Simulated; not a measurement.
Reaction (formal exchange of groups at the Si–H bond): `C[SiH](O)Cl` + `C=NC#N` → `C[Si](O)(Cl)C#N` + `C=N`

Gas-phase electronic energies from the program, PBE0-D4/def2-TZVP geometries. CCSD(T)/CBS adds triple-zeta CCSD(T) − MP2 to the extrapolated MP2 energy (def2 sets, frozen cores). This one scheme is used for every species. DFT in def2-TZVPP. B3LYP here is the variant with VWN-RPA as its local correlation; programs differ in this. One conformer a species, not always the lowest.

| level | ΔE (kJ/mol) | difference from CCSD(T)/CBS |
| --- | --- | --- |
| ωB97M-V | -88.7 | 3.1 |
| PBE | -63.7 | 28.1 |
| r2SCAN | -72.3 | 19.5 |
| PBE0 | -70.5 | 21.3 |
| B3LYP | -72.1 | 19.7 |
| MP2/def2-TZVPP | -92.1 | -0.3 |
| SCS-MP2/def2-TZVPP | -92.3 | -0.5 |
| MP2/def2-QZVPP | -92.8 | -1.0 |
| SCS-MP2/def2-QZVPP | -93.2 | -1.4 |
| HF/CBS(def2) | -84.8 | 7.0 |
| CCSD(T)/CBS | -91.8 | 0 |

Largest T1 diagnostic among the species: 0.016.

From PBE to PBE0 (25 % exact exchange), in def2-TZVPP and without D4, ΔE moves by −6.8 kJ/mol. The D4 term adds −4.3 kJ/mol with B3LYP and −2.6 kJ/mol with PBE0; it sums over pairs of atoms, weighted by their polarisabilities, and B3LYP, whose exchange is more repulsive, gets the larger term. In def2-TZVPP, CCSD(T) changes the Hartree–Fock value by −5.8 kJ/mol (the triples alone add +1.7 kJ/mol) and MP2 changes it by −7.4 kJ/mol.

CCSD(T)/CBS has its own doubt, a few kJ/mol and more with outer-core shells, so smaller differences from it don't rank the levels.

Wall-clock times of runs on species here (5 to 10 atoms): PBE0-D4/def2-TZVPP single point (4 runs), 0.8 to 4.2 s each; wB97M-V/def2-TZVPP single point (4 runs), 3.5 to 17 s each; PBE0-D4/def2-TZVP relaxation (4 runs), 8.5 to 41 s each; CCSD(T)/def2-TZVPP single point (4 runs), 2.5 s to 3.7 min each. They ran on 2 to 4 threads of Arm Neoverse V2 (where recorded). Some hosts were shared, so the times are rough. The program was a development build.
